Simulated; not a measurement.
`C[O][AlH][GeH3]` + `C[O][Zn][F]` → `[F][AlH][GeH3]` + `C[O][Zn][O]C`  (redistribution)

Program: an electronic-structure code. Geometries: PBE0-D4/def2-TZVP. ΔE: electronic, gas phase. CCSD(T)/CBS is the MP2 limit (def2-TZVPP, def2-QZVPP) plus CCSD(T) − MP2 in def2-TZVPP, frozen cores. Functionals use def2-TZVPP. For Ge outer-core shells are correlated without core-valence functions, which leaves a few kJ/mol of doubt a bond. Scalar relativity is left out up to krypton. One conformer a species, not always the lowest.

`C[O][AlH][GeH3]`:

```xyz
11

C    -1.692   -1.160    0.302
O    -0.468   -1.528   -0.262
Al    0.990   -0.747   -0.584
Ge    1.239    1.645    0.008
H    -1.903   -1.781    1.179
H    -2.500   -1.315   -0.420
H    -1.712   -0.109    0.616
H     2.111   -1.634   -1.259
H     2.435    1.877    0.954
H     1.502    2.515   -1.239
H    -0.001    2.237    0.707
```

`C[O][Zn][F]`:

```xyz
7

C    -0.120    0.153    1.044
O     0.025   -0.785    0.010
Zn    0.200   -0.406   -1.697
F     0.380   -0.166   -3.410
H     0.741    0.829    1.129
H    -1.023    0.768    0.936
H    -0.204   -0.393    1.989
```

`[F][AlH][GeH3]`:

Cartesian coordinates in Å:
```
F 1.588 -0.419 -2.013
Al 1.313 -0.344 -0.386
Ge -0.976 0.239 0.332
H 2.556 -0.636 0.547
H -1.108 1.761 0.538
H -2.041 -0.178 -0.696
H -1.332 -0.423 1.677
```

`C[O][Zn][O]C`:

```xyz
11

C     1.459   -1.650   -1.632
O     0.960   -1.591   -0.324
Zn    0.313   -0.154    0.466
O    -0.232    1.233    1.409
C    -1.551    1.696    1.494
H     1.780   -2.678   -1.834
H     0.706   -1.388   -2.388
H     2.329   -0.998   -1.786
H    -1.960    2.003    0.522
H    -1.568    2.574    2.148
H    -2.236    0.953    1.926
```

| level | ΔE (kJ/mol) | difference from CCSD(T)/CBS |
| --- | --- | --- |
| PBE-D4 | -8.0 | -0.4 |
| r2SCAN-D4 | -8.1 | -0.5 |
| PBE0-D4 | -7.0 | 0.6 |
| ωB97X-V | -6.4 | 1.2 |
| ωB97M-V | -6.7 | 0.9 |
| PBE | -9.8 | -2.2 |
| PBE0 | -8.7 | -1.1 |
| HF/def2-TZVPP | -3.4 | 4.2 |
| SCS-MP2/def2-TZVPP | -10.0 | -2.4 |
| CCSD(T)/def2-TZVPP | -9.5 | -1.9 |
| HF/def2-QZVPP | -1.9 | 5.7 |
| MP2/def2-QZVPP | -9.9 | -2.3 |
| SCS-MP2/def2-QZVPP | -8.5 | -0.9 |
| HF/CBS(def2) | -1.7 | 5.9 |
| MP2/CBS(def2) | -9.6 | -2.0 |
| CCSD/CBS(def2) | -6.8 | 0.8 |
| CCSD(T)/CBS | -7.6 | 0 |

Largest T1 diagnostic among the species: 0.017.

In def2-TZVPP, CCSD(T) changes the Hartree–Fock value by −6.1 kJ/mol (the triples alone add −0.8 kJ/mol) and MP2 by −8.1 kJ/mol.

Wall times of runs on species here (7 to 11 atoms): PBE-D4/def2-TZVPP single point (4 runs), 1.7 to 8 s each on 2 to 4 threads; r2SCAN-D4/def2-TZVPP single point (4 runs), 2.8 to 43 s each on 2 to 4 threads; B97M-V/def2-TZVPP single point (3 runs), 4.8 to 49 s each on 2 to 4 threads; wB97M-V/def2-TZVPP single point (4 runs), 7 to 32 s each on 2 to 4 threads; CCSD(T)/def2-TZVPP single point (2 runs), 3 s to 3.1 min each on 2 to 4 threads, plus one NVIDIA H100 GPU for one of the runs; PBE0-D4/def2-TZVP vibrational analysis (2 runs), 54 s to 3 min each on 2 to 4 threads. They ran on various AMD EPYC and Arm Neoverse processors (where recorded). Some hosts and some GPUs were shared, so the times are rough. The program was a development build.
